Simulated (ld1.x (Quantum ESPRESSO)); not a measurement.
Before and after: TM semilocal potential for Cm (Z = 96)

```json
{"Element": "curium", "Generator": "ld1.x (Quantum ESPRESSO) 7.5", "Type": "norm-conserving Troullier–Martins (semilocal form)", "Functional": "LDA (PZ)", "Relativity": "scalar-relativistic", "Frozen core": "[Rn]", "Valence charge": "10", "Reference configuration": "5f7 6d1 7s2 7p0", "Partial waves": "7s (bound): rc 3.45 bohr; 7p (bound, empty): rc 3.85 bohr; 6d (bound): rc 2.65 bohr; 5f (bound): rc 1.10 bohr", "Local potential": "the f channel", "Core correction": "none"}
```

Change: wave 6d (bound): rc 2.65 bohr becomes 6d (bound): rc 2.38 bohr.

Cutoffs: the cutoffs (Ry, on a coarse ladder) from which the occupation-weighted sum of valence levels, in a spherical-Bessel basis at the reference potential, stays within 10 and 1 mRy of its value at 400 Ry; they do not see the model core or the augmentation charge, which bear on the density cutoff. Errors are all-electron minus pseudo energies relative to the spin-unpolarised reference configuration.

Task: Predict the effect on cutoff, ghosts and configuration errors.

Result: The potential gets neither clearly harder nor softer (160 Ry and 200 Ry → 160 Ry and 200 Ry); of the 9 tests that both files solve, the error grows in 1 and shrinks in 0 by more than 15 % and 0.3 meV (median size 43.8 → 43.7 meV); the range in which the d phases agree widens (upper end 1.0 → 3.9); neither file shows a bound ghost. A semilocal file is local in each channel, so a ghost entry of none says nothing of the separable form that plane-wave codes build from it.

```tsv
quantity	base	changed
cutoff, loose	160 Ry	160 Ry
cutoff, tight	200 Ry	200 Ry
bound ghosts	none	none
error for 5f7 6d1 7s1 7p0, meV [ΔE 7.39 eV]	+9.4	+9.4
error for 5f7 6d1 7s0 7p0, meV [ΔE 20.53 eV]	+89	+89
error for 5f7 6d0 7s0 7p0, meV [ΔE 39.53 eV]	+345	+346
error for 5f7 6d1 7s0 7p1, meV [ΔE 12.00 eV]	+44	+44
error for 5f7 6d0 7s2 7p0, meV [ΔE 5.42 eV]	+13	+13
error for 5f7 6d0 7s2 7p1, meV [ΔE 1.46 eV]	+0.9	+1.6
error for 5f7 6d2 7s1 7p0, meV [ΔE 2.60 eV]	-2.9	-2.5
error for 5f7 6d1 7s2 7p0 (spin-polarised), meV [ΔE -6.75 eV]	+13162	+13157
error for 5f7 6d1 7s1 7p0 (spin-polarised), meV [ΔE -0.07 eV]	+13659	+13654
s: phases at 4.18 bohr within 0.05 rad from the reference energy up to (Ry; the scan ends near 5)	1.0	1.0
p: phases at 4.18 bohr within 0.05 rad from the reference energy up to (Ry; the scan ends near 5)	1.0	1.0
d: phases at 4.18 bohr within 0.05 rad from the reference energy up to (Ry; the scan ends near 5)	1.0	3.9
f: phases at 4.18 bohr within 0.05 rad from the reference energy up to (Ry; the scan ends near 5)	n/a	n/a
```

Time and hardware: of two timed runs behind this, the shorter took 3.2 s of wall time and the longer 4.5 s, on one thread (processor not recorded).
